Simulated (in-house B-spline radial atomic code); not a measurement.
A run on neutral berkelium that did not converge. Method: scalar-relativistic (X2C) LC-wPBE, spin-polarised, spherical fractional occupations, Fermi nucleus of rms radius 5.81532 fm; computed with an all-electron radial atomic-structure program (B-spline basis).

Command:
```bash
python run_scf.py task.json out
```
Settings (nuclear radius in fm, mass in u):
```
Z                97
configuration    [Rn] 5f9 7s2
hamiltonian      x2c
method           lc_wpbe
spin_polarised   True
nucleus          fermi
rms_radius       5.81532
atomic_mass      247.07031
speed_of_light   137.035999084
```

First and last ten iterations of the last attempt (damped for 15 steps, keeping 80 % of the old Fock matrix, then DIIS):
```
 iter        energy (Eh)    residual
    1      -32058.615825    1.79e+00
    2      -32073.001019    6.71e-01
    3      -32080.101454    5.07e-01
    4      -32083.949408    3.43e-01
    5      -32085.993087    2.33e-01
    6      -32087.058641    1.58e-01
    7      -32087.606632    1.10e-01
    8      -32087.887284    8.25e-02
    9      -32088.032505    6.15e-02
   10      -32088.109644    4.75e-02
  111      -32087.066123    8.94e-02
  112      -32088.215776    6.12e-03
  113      -32088.215772    6.11e-03
  114      -32088.215771    6.11e-03
  115      -32088.215779    6.10e-03
  116      -32088.215919    5.99e-03
  117      -32088.216164    5.74e-03
  118      -32088.218025    3.17e-03
  119      -32087.067161    9.01e-02
  120      -32087.067117    9.02e-02
 not converged after 120 iterations
```

The smallest residual met was 3.2e-03; the threshold is about 1e-06. No energy from this run should be used. Cost of the run: 3 min on 1 thread of Arm Neoverse V1, with other jobs on the host.
